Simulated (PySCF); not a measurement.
Members of one series of related molecules.

All values: PBE0/pcSseg-1 (PySCF) at GFN2-xTB geometries, gas phase, one conformer each.

Question: Rank by LUMO energy, lowest first.
A. `C#C[P@@](C)(=S)[C@@H](C)CC`
B. `CP(C)(=S)CCC#N`
C. `CP(C)CP(C)(C)=S`
D. `CC#CP(C)(C)=S`
E. `P(C(C(F)(F)F)(F)F)(C)(C)=S`
F. `COCP(C)(C)=S`

Answer: A (-0.33 eV), D (-0.07 eV), B (0.34 eV), E (0.50 eV), C (0.82 eV), F (0.96 eV).

Question: Rank by dipole moment, lowest first.
A. `[CH3:1][P:2]([CH3:3])(=[S:4])[CH2:5][C:6]([F:7])([F:8])[F:9]` with C1–P2–C5–C6 56°
B. `[CH3:1][P:2]([CH3:3])(=[S:4])[c:5]1[cH:6][cH:7][s:8][cH:9]1` with C1–P2–C5–C6 180°
C. `CC#CP(C)(C)=S`
D. `[CH:1]#[C:2][P@@:3]([CH3:4])(=[S:5])[C@@H:6]([CH3:7])[CH2:8][CH3:9]` with C2–P3–C6–C7 170°, P3–C6–C8–C9 167°
E. `[CH3:1][CH2:2][C@H:3]([CH3:4])[P:5]([CH3:6])([CH3:7])=[S:8]` with C1–C2–C3–C4 -67°, C2–C3–P5–C6 -174°
F. `[CH3:1][O:2][CH2:3][P:4]([CH3:5])([CH3:6])=[S:7]` with C1–O2–C3–P4 180°, O2–C3–P4–C5 54°

Answer: A (2.66 D), D (4.28 D), B (4.48 D), E (4.63 D), F (4.85 D), C (5.06 D).

All values together:

```
                    SMILES                     change   formula  μ (D)  HOMO (eV)  LUMO (eV)  lowest IAO charge (e)  highest IAO charge (e)  lowest Hirshfeld charge (e)  highest Hirshfeld charge (e)
       CC[C@H](C)P(C)(C)=S                     parent   C6H15PS   4.63      -6.27       0.89             -0.651 (C)              +1.084 (P)                   -0.333 (S)                    +0.360 (P)
              CCCP(C)(C)=S        sBu replaced by nPr   C5H13PS   4.70      -6.30       0.90             -0.654 (C)              +1.101 (P)                   -0.343 (S)                    +0.360 (P)
          CP(C)(=S)c1ccsc1  sBu replaced by 3-thienyl   C6H9PS2   4.48      -6.34      -0.93             -0.655 (C)              +1.119 (P)                   -0.343 (S)                    +0.354 (P)
              COCP(C)(C)=S    sBu replaced by CH2OCH3  C4H11OPS   4.85      -6.33       0.96             -0.655 (C)              +1.110 (P)                   -0.356 (S)                    +0.352 (P)
           CC(C)CP(C)(C)=S        sBu replaced by iBu   C6H15PS   4.49      -6.32       0.89             -0.649 (C)              +1.090 (P)                   -0.325 (S)                    +0.363 (P)
        CP(C)(=S)CC(F)(F)F     sBu replaced by CH2CF3  C4H8F3PS   2.66      -6.70       0.72             -0.656 (C)              +1.107 (P)                   -0.336 (S)                    +0.359 (P)
  CP(C)(=S)C(F)(F)C(F)(F)F       sBu replaced by C2F5  C4H6F5PS   4.17      -7.03       0.50             -0.658 (C)              +1.053 (P)                   -0.298 (S)                    +0.319 (P)
C#C[P@@](C)(=S)[C@@H](C)CC    CH3 replaced by ethynyl   C7H13PS   4.28      -6.48      -0.33             -0.647 (C)              +1.112 (P)                   -0.304 (S)                    +0.365 (P)
            CP(C)(=S)CCC#N     sBu replaced by C2H4CN  C5H10NPS   4.74      -6.69       0.34             -0.653 (C)              +1.093 (P)                   -0.324 (S)                    +0.361 (P)
           CP(C)CP(C)(C)=S    sBu replaced by CH2PMe2  C5H14P2S   4.23      -6.33       0.82             -0.674 (C)              +1.108 (P)                   -0.328 (S)                    +0.356 (P)
             CC#CP(C)(C)=S   sBu replaced by propynyl    C5H9PS   5.06      -6.33      -0.07             -0.651 (C)              +1.147 (P)                   -0.341 (S)                    +0.362 (P)
```

Conformers: `[CH3:1][CH2:2][C@H:3]([CH3:4])[P:5]([CH3:6])([CH3:7])=[S:8]` with C1–C2–C3–C4 -67°, C2–C3–P5–C6 -174°; `[CH3:1][CH2:2][CH2:3][P:4]([CH3:5])([CH3:6])=[S:7]` with C1–C2–C3–P4 173°, C2–C3–P4–C5 72°; `[CH3:1][P:2]([CH3:3])(=[S:4])[c:5]1[cH:6][cH:7][s:8][cH:9]1` with C1–P2–C5–C6 180°; `[CH3:1][O:2][CH2:3][P:4]([CH3:5])([CH3:6])=[S:7]` with C1–O2–C3–P4 180°, O2–C3–P4–C5 54°; `[CH3:1][CH:2]([CH3:3])[CH2:4][P:5]([CH3:6])([CH3:7])=[S:8]` with C1–C2–C4–P5 -65°, C2–C4–P5–C6 -155°; `[CH3:1][P:2]([CH3:3])(=[S:4])[CH2:5][C:6]([F:7])([F:8])[F:9]` with C1–P2–C5–C6 56°; `[CH3:1][P:2]([CH3:3])(=[S:4])[C:5]([F:6])([F:7])[C:8]([F:9])([F:10])[F:11]` with C1–P2–C5–F6 -158°; `[CH:1]#[C:2][P@@:3]([CH3:4])(=[S:5])[C@@H:6]([CH3:7])[CH2:8][CH3:9]` with C2–P3–C6–C7 170°, P3–C6–C8–C9 167°; `[CH3:1][P:2]([CH3:3])(=[S:4])[CH2:5][CH2:6][C:7]#[N:8]` with C1–P2–C5–C6 78°, P2–C5–C6–C7 -80°; `[CH3:1][P:2]([CH3:3])[CH2:4][P:5]([CH3:6])([CH3:7])=[S:8]` with C1–P2–C4–P5 -177°, P2–C4–P5–C6 -153°.

Question: Give the shifts from the parent, `CC[C@H](C)P(C)(C)=S`.

Answer: 
```csv
SMILES,change in μ (D),change in HOMO (eV),change in LUMO (eV)
CCCP(C)(C)=S,+0.07,-0.03,+0.01
CP(C)(=S)c1ccsc1,-0.15,-0.07,-1.82
COCP(C)(C)=S,+0.22,-0.06,+0.07
CC(C)CP(C)(C)=S,-0.14,-0.05,0.00
CP(C)(=S)CC(F)(F)F,-1.97,-0.43,-0.17
CP(C)(=S)C(F)(F)C(F)(F)F,-0.46,-0.76,-0.39
C#C[P@@](C)(=S)[C@@H](C)CC,-0.35,-0.21,-1.22
CP(C)(=S)CCC#N,+0.11,-0.42,-0.55
CP(C)CP(C)(C)=S,-0.40,-0.06,-0.07
CC#CP(C)(C)=S,+0.43,-0.06,-0.96
```

Timing: 11 timed runs behind this (PBE0/pcSseg-1 NMR shielding; inputs of 16 to 23 atoms) took 29 s to 2.4 min of wall time each (median 61 s), on one thread of Arm Neoverse V1 (where recorded). Some hosts were shared with other jobs, which can slow a run.
